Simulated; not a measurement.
Two isomers of CH9NSSi2: A = `NC[SiH]([SiH3])S`, B = `CS[SiH](N)[SiH3]`.

Program: an electronic-structure code. Geometries: PBE0-D4/def2-TZVP. ΔE: electronic, gas phase. CCSD(T)/CBS is the MP2 limit (def2-TZVPP, def2-QZVPP) plus CCSD(T) − MP2 in def2-TZVPP, frozen cores. Functionals use def2-TZVPP. B3LYP here is the variant with VWN-RPA as its local correlation; programs differ in this. One conformer a species, not always the lowest.

(1) Which isomer does CCSD(T)/CBS put lower? Give the gap. (Best estimate.)

(2) Give E(B) − E(A) in kcal/mol with r2SCAN-D4, B2PLYP, MP2/def2-TZVPP, ωB97M-V, PBE-D4, B3LYP, PBE0-D4. (An estimate is asked.)

Largest T1 diagnostic: 0.012.

## Answers

(1) The program gave: B, by 21.1 kcal/mol.

(2) Computed: r2SCAN-D4 -21.0, B2PLYP -21.1, MP2/def2-TZVPP -21.5, ωB97M-V -20.6, PBE-D4 -19.5, B3LYP -20.6, PBE0-D4 -19.9. None reverses the order clearly.

Wall-clock times of runs on species here: PBE0-D4/def2-TZVP relaxation (2 runs), 25 to 36 s each. They ran on one NVIDIA H100 GPU, with 2 threads of AMD EPYC 7R13. Shared hosts and GPUs; development build.
